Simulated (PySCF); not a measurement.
Species: trans-PdMe(PF3)2Cl, CH₃ClF₆P₂Pd (singlet state).
Geometry (PBE0-D3(BJ)/def2-SVP, Å), atoms numbered from 1 in this order:
```xyz
14
CH3ClF6P2Pd angstrom
Pd    -0.4419    0.0161    0.0195
C      1.5859   -0.0165   -0.3397
H      2.0115   -0.9879   -0.0588
H      2.1205    0.7708    0.2107
H      1.7208    0.1441   -1.4211
P     -0.3972    2.2407    0.0203
F     -0.2506    2.9170    1.4346
F     -1.6377    3.0339   -0.5220
F      0.7414    3.0186   -0.7451
Cl    -2.7767   -0.1181    0.3713
P     -0.6218   -2.2076    0.2150
F     -1.5066   -2.9624   -0.8393
F     -1.2305   -2.7641    1.5498
F      0.6635   -3.1285    0.1481
```

Computed, not measured: PBE0-D3(BJ)/def2-SVP geometry optimisation, gas phase, def2 core potentials past Kr in PySCF 2.14.0.

Problem. Which atoms are bound to Pd1, and at what distances?

Solution. 4 atoms: C2 2.060 Å, P6 2.225 Å, P11 2.239 Å, Cl10 2.365 Å. The nearest atom not counted as bound is H5, at 2.60 Å.

Problem. List the angles at Pd1.

Solution. 
| angle | degrees | distance of the outer atoms (Å) |
| --- | --- | --- |
| C2–Pd1–Cl10 | 175.6 | 4.42 |
| P6–Pd1–P11 | 173.9 | 4.46 |
| C2–Pd1–P11 | 94.5 | 3.16 |
| P6–Pd1–Cl10 | 94.4 | 3.37 |
| C2–Pd1–P6 | 89.8 | 3.03 |
| Cl10–Pd1–P11 | 81.5 | 3.01 |

Problem. What is the shape at Pd1?

Solution. Square planar: angles from 81.5° to 175.6°; τ4 = (360° − α − β)/141° = 0.07 with α and β the two widest (0 for a square, 1 for a tetrahedron). The Pd–P distances aren't all alike: 2.225 to 2.239 Å.

Problem. What are the other bond lengths?

Solution. P6–F7 and 4 like bonds 1.572 Å; P11–F14 1.583 Å. (A selection.)

Problem. Give some angles away from the centre.

Solution. Pd1–P6–F7 115.6°, Pd1–P6–F8 119.3°, F7–P6–F8 99.6°, Pd1–P11–F12 117.7°, Pd1–P11–F14 120.6°, F13–P11–F14 98.3°.

Problem. What are the rotational constants (commonest isotopes, rigid rotor)?

Solution. A = 1077, B = 351.9, C = 300.8 MHz: an asymmetric top.

Point group: C1 (no symmetry element, even within 0.4 Å). Charge 0, singlet. PBE0-D3(BJ)/def2-SVP frequencies: not computed here.

The PBE0-D3(BJ)/def2-SVP geometry optimisation behind this (14 atoms in its input) took 7.1 min on one thread of Arm Neoverse V1, with a peak memory of 1.1 GiB. The host was shared with other jobs, which can slow a run.
